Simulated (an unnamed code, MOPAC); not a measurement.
Al7P7H20 nanodot, neutral singlet in the gas phase. 

Cartesian coordinates (Å):
```xyz
34

P     -2.0941     0.4898     1.0265
Al    -0.8295    -0.8426     2.5097
Al    -1.1890     1.8032    -0.7872
P      0.5132    -2.0893     1.0206
P      0.3274     0.3360    -1.9584
Al     1.8133    -1.1672    -0.7942
Al    -3.3100    -0.3237    -0.8981
P     -2.0710    -2.0874    -1.9053
Al    -0.2921    -3.3099    -0.9046
Al    -0.9004    -0.9017    -3.6935
P      0.7466     0.7477     3.4736
P      0.5371     3.0871     0.6180
Al     2.1612     2.1794     2.1181
P      3.0835     0.5653     0.6159
H     -2.9908     1.3210     1.7706
H     -1.5969    -1.6214     3.6718
H     -1.8148     3.1635    -1.3424
H      1.3547    -2.9793     1.7611
H      1.2264     1.2466    -2.6046
H      3.1786    -1.7770    -1.3552
H     -2.6944     0.9512    -1.7759
H     -4.8956    -0.4571    -0.7880
H     -3.0157    -3.0415    -2.3987
H      0.9746    -2.6795    -1.7838
H     -0.4087    -4.8969    -0.7975
H      0.1153    -1.8769    -4.4639
H     -1.8876     0.1047    -4.4608
H      0.0535     1.5766     4.4128
H      1.5857     0.0594     4.4073
H     -0.1604     4.0980     1.3567
H      1.3063     3.9802    -0.1997
H      3.1039     3.1303     2.9887
H      4.0947    -0.1290     1.3573
H      3.9760     1.3413    -0.1961
```
Charge 0, spin multiplicity 1.

All levels are single points at this geometry (PBE-D3(BJ)/def2-SVP); Pople sets use spherical d functions. Orbital energies aren't observables, and empty levels follow the basis.

PBE-D3(BJ)/def2-SVP in the unnamed code gives HOMO (eV) = -6.13.

Question: Estimate the HOMO (eV) from each of these levels: PBE0-D3(BJ)/def2-SVP in the unnamed code; AM1 in MOPAC; PM3 in MOPAC; PM6 in MOPAC; PM7 in MOPAC.

Answer: 
| level | HOMO (eV) |
|---|---|
| PBE0-D3(BJ)/def2-SVP in the unnamed code | -7.19 |
| AM1 in MOPAC | -8.66 |
| PM3 in MOPAC | -8.78 |
| PM6 in MOPAC | -9.02 |
| PM7 in MOPAC | -11.57 |
